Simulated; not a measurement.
Computed with an electronic-structure code on PBE0-D4/def2-TZVP structures; ΔE is electronic, products minus reactants. CBS: MP2 limit from def2 TZ/QZ plus the TZ coupled-cluster correction, frozen cores. This one scheme is used for every species. Functionals use def2-TZVPP. B3LYP here is the variant with VWN-RPA as its local correlation; programs differ in this. For Ga outer-core shells are correlated without core-valence functions, which leaves a few kJ/mol of doubt a bond. Scalar relativity is left out up to krypton. Each species was taken in one conformer, which may not be the lowest.

`C=N[SiH](O)[GaH2]` + CH₄ → `C[SiH](O)[GaH2]` + `C=N`  (formal exchange of groups at the Si–N bond)

Is it downhill or uphill in electronic energy at CCSD(T)/CBS, and by how much? (An estimate is asked.)

The calculation gave: Uphill: ΔE = +12.8 kcal/mol.

What do these levels give: PBE0, B3LYP, BHLYP, RPA@PBE/def2-TZVPP, HF/def2-TZVPP, MP2/def2-QZVPP? (Estimate.)

Computed: PBE0 12.0, B3LYP 13.3, BHLYP 13.6, RPA@PBE/def2-TZVPP 11.9, HF/def2-TZVPP 13.8, MP2/def2-QZVPP 13.7 kcal/mol.

Largest T1 diagnostic among the species: 0.014.

At CCSD(T), def2-SVP lies −1.0 kcal/mol from the extrapolated value and def2-TZVPP −0.2 kcal/mol. Leaving LDA and LC-ωPBE aside and taking each functional with its dispersion term where it has one, the values, not all of them listed here, spread over 2.1 kcal/mol, from PBE0-D4 to BLYP-D4. LDA lies +1.0 kcal/mol from PBE without D4.

Wall-clock times of runs on species here (5 to 11 atoms): BLYP-D4/def2-TZVPP single point (4 runs), 0.25 to 4 s each on 2 threads; PBE0-D4/def2-TZVP vibrational analysis (4 runs), 1.7 s to 4.6 min each on 2 threads, plus one NVIDIA H100 GPU for one of the runs. They ran on AMD EPYC 7R13 or Arm Neoverse V1 (where recorded). Some hosts and some GPUs were shared, and the program was a development build.
